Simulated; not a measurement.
Values are calculated unless marked as measured or tabulated.
Species: Be II. Configuration: [He] 2s0.5 3s0.5 (fractional occupations, a model configuration). Code: a radial shooting solver on a logarithmic mesh with Libxc functionals. Model: scalar-relativistic Kohn-Sham, PBE, spin-polarised, spherical densities, point nucleus; open shells are filled with parallel spins first.

Unscreened Slater integrals over Kohn-Sham orbitals (eV). They are taken over the spin-up orbitals. Empty in this configuration: 2p.

\begin{tabular}{lr}
integral & value \\ \hline
F0(3s,3s) & 4.1934 \\
F0(3s,2s) & 5.3687 \\
G0(3s,2s) & 0.40656 \\
F0(3s,1s) & 6.1005 \\
G0(3s,1s) & 0.21827 \\
F0(3s,2p) & 5.3609 \\
G1(3s,2p) & 0.53915 \\
F0(2s,2s) & 11.299 \\
F0(2s,1s) & 15.818 \\
G0(2s,1s) & 1.2445 \\
F0(2s,2p) & 11.225 \\
G1(2s,2p) & 7.0395 \\
F0(1s,1s) & 61.406 \\
F0(1s,2p) & 15.571 \\
G1(1s,2p) & 1.5603 \\
F0(2p,2p) & 11.216 \\
F2(2p,2p) & 5.3006 \\
\end{tabular}

The run behind this needed 0.09 s of wall time on one thread (processor not recorded).
